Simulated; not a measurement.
The numbers below are computed, except where a source is named.
A nucleus of charge 18.5 with 18 electrons, 18 electrons, occupied as [Ar]. Code: a radial shooting solver on a logarithmic mesh with Libxc functionals. Model: non-relativistic Kohn-Sham, PBEsol, spin-polarised, spherical densities, point nucleus.

Normalised radial functions P(r) = r R(r), r in bohr:

r	2p
0.01021	0.0189
0.01298	0.0297
0.0165	0.0465
0.02098	0.0722
0.02667	0.1108
0.03391	0.1678
0.0431	0.2500
0.05479	0.3647
0.06966	0.5183
0.08855	0.7134
0.1126	0.9441
0.1443	1.1988
0.1834	1.4231
0.2331	1.5728
0.2964	1.5940
0.3767	1.4558
0.4789	1.1723
0.6089	0.8105
0.774	0.4663
0.984	0.2148
1.251	0.0751
1.603	0.0177
2.038	0.0029
2.59	0.0003
3.293	0.0000
4.186	0.0000
5.322	0.0000

2p: eigenvalue -256.71 eV, 0 radial nodes, <r> = 0.364 bohr, 90 % of the charge inside 0.602 bohr.

The calculation behind this needed 0.15 s (wall time) on one thread (processor not recorded).
